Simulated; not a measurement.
Input (B97M-V/def2-TZVPD):

Input:
```yaml
crystal:
  periodic: [false, false, false]
  atoms:
    - {symbol: O, position_ang: [0.72648472, -0.37165007, 0.01184410]}
    - {symbol: O, position_ang: [-0.57788575, 0.41299156, -0.01217155]}
    - {symbol: H, position_ang: [-1.18879170, -0.33073200, 0.00261956]}
basis:
  gaussian:
    orbitals: def2-TZVPD
hamiltonian:
  xc: {name: B97M-V}
total_charge: -1
output: {forces: true}
```

Output:

```
Functional definition: B97M-V
integrals: 0.02 GiB planned
419 factors; their error is unknown
mean field: 0.19 GiB planned
mean field evaluation 1: about -4106.5478 eV, gradient 2.6e1 eV
mean field evaluation 2: about -4104.4671 eV, gradient 4.3e1 eV
mean field evaluation 4: about -4107.6757 eV, gradient 6.3e0 eV
mean field evaluation 8: about -4107.7511 eV, gradient 7.3e-3 eV
mean field evaluation 16: about -4107.7406 eV, gradient 2.8e-5 eV
mean field -4107.74057185 eV, -150.9566816890 hartree, gradient 2.8e-5 eV, S^2 0.000000; 0 other end points of the search recorded, 0 dependent functions left out
the calculation of the forces begins
reference -4107.74062269 eV, -150.9566835572 hartree; 9, 9 occupied and 80, 80 virtual orbitals, 419 factors
Total energy: -4107.74062269 eV, -150.9566835572 hartree
Atom 0 at     0.726485    -0.371650     0.011844 Å, force    -0.214130     0.136642    -0.004126 eV/Å
Atom 1 at    -0.577886     0.412992    -0.012172 Å, force     0.131039    -0.254519     0.006530 eV/Å
Atom 2 at    -1.188792    -0.330732     0.002620 Å, force     0.083091     0.117877    -0.002404 eV/Å
Dipole moment:    -0.583832    -0.008579    -0.002319 e Å
```
